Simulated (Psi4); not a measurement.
Psi4 was given this input:
```
memory 2 GB

molecule {
0 1
  B    -0.37572431    0.05195044   -0.32115447
  O    -1.02593490   -1.06706638   -0.69714595
  H    -1.76833739   -0.99388756   -1.30062050
  O    -0.66613303    1.30125093   -0.73498187
  H    -1.39963745    1.43299932   -1.33939212
  P     1.00654214   -0.13707633    0.99153107
  H     1.89406499    0.73952063    0.39898294
  H     1.59094265   -1.25571601    0.43085858
}

set basis def2-svp
set freeze_core true

energy('dlpno-mp2')
print_variables()
```

Question: What does this run give for the total energy, nuclear repulsion energy, number of basis functions, MP2 correlation energy?

Answer: 
```yaml
total_energy: -517.914147 Ha
nuclear_repulsion_energy: 150.5544 Eh
number_of_basis_functions: 80
MP2 correlation energy: -0.5744 Eh
```
